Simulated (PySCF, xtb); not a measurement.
(E)-1-chloro-1-fluoroprop-1-ene (C3H4ClF), SMILES C/C=C(\F)Cl.

GFN2-xTB (xtb) at its own geometry gives an orbital gap of 4.76 eV and a dipole moment of 2.41 D.

The structure is a stationary point at B3LYP-D3(BJ)/def2-SVP.

What does PBE0/def2-TZVP in PySCF give? (An estimate is asked for; the answer gives what the named calculation found.)

gap 7.37 eV (levels -7.18 and 0.18 eV), dipole 1.74 D.
